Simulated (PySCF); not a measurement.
## Spin-rotation constants: SMILES C(=C)(Br)C(N)=O, C₃H₄BrNO

Molfile (atoms numbered from 1):
```
C3H4BrNO
     RDKit          3D

 10  9  0  0  0  0  0  0  0  0999 V2000
   -1.7924   -0.0051    0.1660 C   0  0  0  0  0  0  0  0  0  0  0  0
   -0.5579    0.3428   -0.2105 C   0  0  0  0  0  0  0  0  0  0  0  0
   -0.2173    1.9460   -1.2394 Br  0  0  0  0  0  0  0  0  0  0  0  0
    0.5695   -0.5260    0.2740 C   0  0  0  0  0  0  0  0  0  0  0  0
    1.8629   -0.1669    0.1094 N   0  0  0  0  0  0  0  0  0  0  0  0
    0.3478   -1.5632    0.8987 O   0  0  0  0  0  0  0  0  0  0  0  0
   -1.8073   -0.9521    0.7374 H   0  0  0  0  0  0  0  0  0  0  0  0
   -2.7005    0.3989   -0.2261 H   0  0  0  0  0  0  0  0  0  0  0  0
    2.2023    0.6389   -0.4152 H   0  0  0  0  0  0  0  0  0  0  0  0
    2.6584   -0.5890    0.6025 H   0  0  0  0  0  0  0  0  0  0  0  0
  1  2  2  0
  2  3  1  0
  2  4  1  0
  4  5  1  0
  4  6  2  0
  1  7  1  0
  1  8  1  0
  5  9  1  0
  5 10  1  0
M  END
```

Method used: PySCF 2.14.0, GIAO PBE/pcSseg-1 magnetisability, rotational g tensor and spin-rotation constants, non-relativistic, gas phase. Geometry: GFN2-xTB, normal-mode sample at 300 K.

The calculation is non-relativistic, which matters for the atoms heavier than Zn.

Question: Give the nuclear spin-rotation constants along the inertial axes (H = +C I·J) beside the isotropic shieldings.

Answer: Rotational constants 4.5532, 1.4416, 1.0964 GHz. A star marks the isotopologue with that one atom substituted, in its own axes.
```tsv
atom	isotope	Caa (kHz)	Cbb (kHz)	Ccc (kHz)	mean (kHz)	σ (ppm)
Br3	79Br	3.206	3.485	2.364	3.018	1971.0
N5	14N	0.497	0.087	0.067	0.217	150.4
H7	1H	0.363	-0.090	-0.107	0.055	23.4
H8	1H	-0.030	0.010	-0.130	-0.050	25.4
H9	1H	0.053	-0.077	-0.123	-0.049	26.0
H10	1H	-0.043	-0.055	-0.131	-0.076	26.6
C1	13C*	2.151	0.529	0.159	0.946	43.5
C2	13C*	2.316	0.411	0.253	0.993	37.1
C4	13C*	1.725	0.673	0.267	0.888	21.5
O6	17O*	-2.667	-0.745	-0.079	-1.164	-82.6
```
For the geometry as given, no vibrational averaging.

Cost: the PySCF run behind this (10 atoms in its input) took 20 s (wall time) on one thread of Arm Neoverse V2, with a peak memory of 0.55 GiB. The host was shared with other jobs.
